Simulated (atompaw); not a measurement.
How hard is this oxygen (O) PAW (atompaw) potential?

```json
{
 "Element": "oxygen",
 "Generator": "atompaw 4.2.0.5",
 "Type": "PAW",
 "Functional": "PBE",
 "Relativity": "scalar-relativistic",
 "Frozen core": "[He]",
 "Valence charge": "6",
 "Reference configuration": "2s2 2p4",
 "Partial waves": "2s (bound): rc 1.35 bohr; 2s channel at 2.45 Ry: rc 1.35 bohr; 2p (bound): rc 1.35 bohr; 2p channel at -0.35 Ry: rc 1.35 bohr",
 "Local potential": "troulliermartins scheme with l = 2 at 0 Ry, radius 0.90 bohr",
 "Core correction": "smooth core density matched at 0.70 bohr",
 "Augmentation charge": "besselshape compensation charge, radius 1.10 bohr; PAW radius 1.35 bohr; waves and projectors: custom polynom2 7 10 vanderbiltortho"
}
```

The pseudo-atom Hamiltonian at the reference potential is diagonalised in spherical Bessel functions j_l(qr) that vanish at 20 bohr, with q² up to the cutoff. All-electron valence levels (Ry): 2s -1.7611, 2p -0.6637.

Question: How do the lowest levels (Ry) of each channel move with the cutoff, and are there ghosts?

Answer:

| cutoff (Ry) | s #1 | p #1 | d #1 | f #1 | Σ f·Δε (mRy) |
| --- | --- | --- | --- | --- | --- |
| 8 | -1.6901 | -0.2169 | 0.0789 | 0.1203 | 1929.4 |
| 18 | -1.7606 | -0.6395 | 0.0789 | 0.1203 | 97.7 |
| 30 | -1.7611 | -0.6621 | 0.0789 | 0.1203 | 6.5 |
| 50 | -1.7611 | -0.6627 | 0.0789 | 0.1203 | 3.9 |
| 70 | -1.7611 | -0.6629 | 0.0789 | 0.1203 | 3.3 |
| 110 | -1.7611 | -0.6631 | 0.0789 | 0.1203 | 2.6 |
| 160 | -1.7611 | -0.6633 | 0.0789 | 0.1203 | 1.8 |
| 260 | -1.7611 | -0.6636 | 0.0789 | 0.1203 | 0.3 |
| 400 | -1.7611 | -0.6637 | 0.0789 | 0.1203 | 0.0 |

Result: no extra level below or beside the all-electron valence levels (s, p, d, f tested); 10 mRy is reached at 25 Ry and 1 mRy at 200 Ry.

Time and hardware: the atompaw run behind this took 1.1 s of wall time on one thread (processor not recorded).
